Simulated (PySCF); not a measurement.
PySCF was given this input:
```python
from pyscf import gto, scf, dft

mol = gto.M(
    atom='''
C    -0.479571    0.093360    0.004539
O     0.648787   -0.126302   -0.006141
H    -1.329667   -0.662769   -0.029395
H    -0.983201    1.113026    0.051286
''',
    basis='3-21g',
    charge=1,
    spin=1,
    verbose=5,
)

mf = dft.UKS(mol)
mf.xc = 'b97m_v'
mf.kernel()
```

Q: Estimate the nuclear repulsion energy that B97M-V/3-21G (PySCF) returns for this input.

A: 32.0966 Eh

Q: Predict the total energy from B97M-V/3-21G.

A: -113.4358 Eh

These values belong to the state on which the SCF converged, which isn't shown to be the lowest.

Q: Roughly what does it cost on one core?

A: around 29 core-seconds (rough).
